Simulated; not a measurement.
All-electron atom: Zn in [Ar] 3d10 4s2 (the NIST ground configuration). Method: Dirac Kohn-Sham, PBEsol, spin-unpolarised, spherical densities, finite nucleus; Fermi nuclear charge, rms radius 3.9283 fm; computed with a radial shooting solver on a logarithmic mesh with Libxc functionals.

Unscreened Slater integrals over Kohn-Sham orbitals (cm^-1). Large and small components are both included. Empty in this configuration: 4p1/2.

integral          value
F0(4s1/2,4s1/2)   75349
F0(4s1/2,3d5/2)   97260
G2(4s1/2,3d5/2)   10664
F0(4s1/2,3d3/2)   97354
G2(4s1/2,3d3/2)   10459
F0(4s1/2,3p3/2)   99292
G1(4s1/2,3p3/2)  4700.4
F0(4s1/2,4p1/2)   57243
G1(4s1/2,4p1/2)   32208
F0(3d5/2,3d5/2)  227140
F2(3d5/2,3d5/2)  102170
F4(3d5/2,3d5/2)   63045
F0(3d5/2,3d3/2)  228140
F2(3d5/2,3d3/2)  102660
G2(3d5/2,3d3/2)  102540
G4(3d5/2,3d3/2)   63287
F0(3d5/2,3p3/2)  248960
F2(3d5/2,3p3/2)  115330
G1(3d5/2,3p3/2)  142240
G3(3d5/2,3p3/2)   85879
F0(3d5/2,4p1/2)   65231
G3(3d5/2,4p1/2)  3236.4
F0(3d3/2,3d3/2)  229140
F2(3d3/2,3d3/2)  103160
F0(3d3/2,3p3/2)  250140
F2(3d3/2,3p3/2)  115960
G1(3d3/2,3p3/2)  142910
G3(3d3/2,3p3/2)   86314
F0(3d3/2,4p1/2)   65263
G1(3d3/2,4p1/2)  4219.3
F0(3p3/2,3p3/2)  276880
F2(3p3/2,3p3/2)  137830
F0(3p3/2,4p1/2)   65894
G2(3p3/2,4p1/2)  1557.8
F0(4p1/2,4p1/2)   47601

The calculation behind this took 0.11 s (wall time) on one thread of Intel Xeon Platinum 8559C. The host was shared with other jobs.
